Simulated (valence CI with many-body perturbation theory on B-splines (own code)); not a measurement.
## E1 line list for Rf

Calculated by valence CI with perturbative core correlation (CI+MBPT): four valence electrons over a frozen Dirac-Fock core [Rn] 5f14, a basis of 7 s, 7 p, 8 d, 6 f, 4 g, 1 h functions for each j, with the one-electron correlation potential Σ1, the two-electron term Σ2, the three-electron term Σ3, Breit, model QED; selected CI, second order for the rest, scaled by the run's own slope (own B-spline code, finite nucleus).

With an open or low-lying d shell, typical errors are a few hundred cm⁻¹, and configurations can be misplaced against each other by 1,000 to 3,000. Among the levels kept, up to 440 cm⁻¹ of a level comes from second order outside the variational space, and about a tenth of that is noise between levels of different J, which matters for small intervals.

Lines 301 to 350 of 496 in falling wavelength, among levels below 42760 cm⁻¹, chosen from the strongest by gf and those to the six lowest levels. Wavelengths and rates use the calculated energies, so an error of 400 cm⁻¹ moves a line at 4361 Å by 1.7 % and its rate by three times that or more. Electric multipoles are in the length gauge, E1 and E2 with the static RPA response of the core. Weak lines are less certain than strong ones. Lines between different terms over intervals too small for the method are left out, as are lines whose strength nearly cancels. Where a level lies close to another of its J and parity, the split of strength between their lines is uncertain. The highest levels of a list are the least certain.

Names give the largest LS component (configuration and term), which can be under half, so a name can repeat, a term be missing and a line seem to break the LS rules; names also repeat where a configuration has a term twice. Letters in brackets count levels of one name in rising energy.

```tsv
λ vac (Å)	Upper	Lower	A (s⁻¹)	S (a.u.)
4361	6d2 7s 7p 5D°_3	6d2 7s2 3P_2 [b]	1.54e+06	4.42e-01
4360	6d2 7s 7p 3D°_2	6d2 7s2 3P_1	2.85e+06	5.83e-01
4347	6d2 7s 7p 5F°_2	6d2 7s2 3F_3	9.94e+06	2.01e+00
4340	6d2 7s 7p 3D°_1 [a]	6d2 7s2 3P_2 [b]	3.90e+06	4.73e-01
4309	6d 7s2 8s 3D_3 [a]	6d 7s2 7p 3F°_3	5.80e+06	1.60e+00
4309	6d 7s2 7d 3D_2	6d 7s2 7p 3D°_2	2.63e+07	5.20e+00
4290	6d 7s2 7d 3S_1	6d 7s2 7p 3D°_2	1.30e+07	1.52e+00
4280	6d 7s2 8s 3D_3 [a]	6d 7s2 7p 3P°_2 [a]	5.19e+06	1.41e+00
4273	6d3 7s 3D_1	6d 7s2 7p 3D°_1	9.56e+06	1.10e+00
4264	6d3 7s 5P_2 [b]	6d 7s2 7p 3D°_1	5.28e+06	1.01e+00
4250	6d2 7s 7p 3H°_4	6d2 7s2 1G_4	2.29e+06	7.80e-01
4214	6d3 7s 3F_2 [a]	6d 7s2 7p 3P°_2 [a]	2.52e+06	4.66e-01
4194	6d2 7s 7p 5F°_3 [b]	6d2 7s2 3F_4	8.02e+05	2.04e-01
4185	6d3 7s 3F_3 [a]	6d 7s2 7p 3D°_2	1.51e+06	3.83e-01
4182	6d2 7s 7p 5D°_1 [a]	6d2 7s2 3P_2 [a]	1.25e+06	1.35e-01
4180	6d2 7s 7p 3D°_2	6d2 7s2 3P_2 [a]	4.35e+05	7.84e-02
4178	6d2 7s 7p 5P°_1 [a]	6d2 7s2 3P_1	1.39e+07	1.50e+00
4158	6d3 7s 3F_2 [b]	6d 7s2 7p 3D°_2	2.74e+06	4.85e-01
4113	6d3 7s 5P_2 [a]	6d 7s2 7p 3F°_2	7.02e+05	1.20e-01
4087	6d 7s2 8s 1D_2	6d 7s2 7p 3F°_3	2.33e+07	3.92e+00
4072	7s2 7p2 1D_2	6d 7s2 7p 3D°_1	2.56e+06	4.27e-01
4065	6d3 7s 5P_1	6d 7s2 7p 3F°_2	1.34e+06	1.33e-01
4062	6d 7s2 8s 1D_2	6d 7s2 7p 3P°_2 [a]	2.00e+07	3.31e+00
4038	6d 7s2 9s 3D_1	6d 7s2 7p 3D°_2	5.62e+06	5.48e-01
4036	6d2 7s 7p 5F°_3 [b]	6d2 7s2 3P_2 [a]	4.84e+06	1.10e+00
4029	6d3 7s 3F_3 [b]	6d 7s2 7p 3D°_2	1.98e+06	4.47e-01
4021	6d2 7s 7p 5F°_4	6d2 7s2 3F_4	3.57e+06	1.03e+00
4012	6d2 7s 7p 5P°_1 [a]	6d2 7s2 3P_2 [a]	9.15e+06	8.75e-01
4012	6d 7s 7p2 5F_1	6d 7s2 7p 3P°_2 [a]	4.64e+06	4.44e-01
4003	6d 7s2 7p 1F°_3	6d2 7s2 3F_2	6.19e+05	1.37e-01
4001	6d2 7s 7p 5F°_3 [a]	6d2 7s2 3F_3	1.01e+07	2.24e+00
3996	6d2 7s 7p 5D°_1 [b]	6d2 7s2 3P_1	3.98e+06	3.76e-01
3995	6d 7s2 8s 3D_3 [b]	6d 7s2 7p 3F°_3	1.56e+07	3.45e+00
3970	6d 7s2 8s 3D_3 [b]	6d 7s2 7p 3P°_2 [a]	1.56e+07	3.38e+00
3921	6d 7s2 7d 3G_3	6d 7s2 7p 3F°_3	4.57e+06	9.51e-01
3909	6d3 7s 3P_0 [a]	6d 7s2 7p 3D°_1	2.07e+07	6.12e-01
3856	6d 7s2 8s 3D_1	6d 7s2 7p 3F°_2	2.95e+07	2.51e+00
3844	6d2 7s 7p 5D°_1 [b]	6d2 7s2 3P_2 [a]	1.36e+05	1.14e-02
3829	6d2 7s 7p 5D°_2 [a]	6d2 7s2 3P_2 [a]	3.48e+05	4.82e-02
3828	6d2 7s 7p 3F°_2 [a]	6d2 7s2 3P_1	2.82e+06	3.90e-01
3811	6d2 7s 7p 5D°_1 [a]	6d2 7s2 3P_0	7.28e+06	5.96e-01
3809	6d 7s2 7d 3F_3	6d 7s2 7p 3P°_2 [a]	5.16e+06	9.85e-01
3800	6d3 7s 3P_2 [a]	6d 7s2 7p 3F°_3	3.16e+06	4.28e-01
3792	6d2 7s 7p 5F°_1	6d2 7s2 3F_2	2.70e+07	2.18e+00
3786	6d 7s2 7d 3G_4	6d 7s2 7p 3F°_3	2.95e+07	7.12e+00
3779	6d2 7s 7p 3D°_2	6d2 7s2 3F_3	5.36e+06	7.13e-01
3778	6d 7s2 8s 3D_2	6d 7s2 7p 3F°_2	3.36e+07	4.47e+00
3777	6d3 7s 3P_2 [a]	6d 7s2 7p 3P°_2 [a]	7.24e+06	9.62e-01
3753	6d2 7s 7p 3F°_4	6d2 7s2 1G_4	1.28e+07	3.00e+00
3712	6d2 7s 7p 5F°_5	6d2 7s2 1G_4	1.93e+06	5.36e-01
```

Cost: the calculation behind this took 17 min of wall time on one thread of Intel Xeon at 2.3 GHz. The host was shared, so the time is rough.
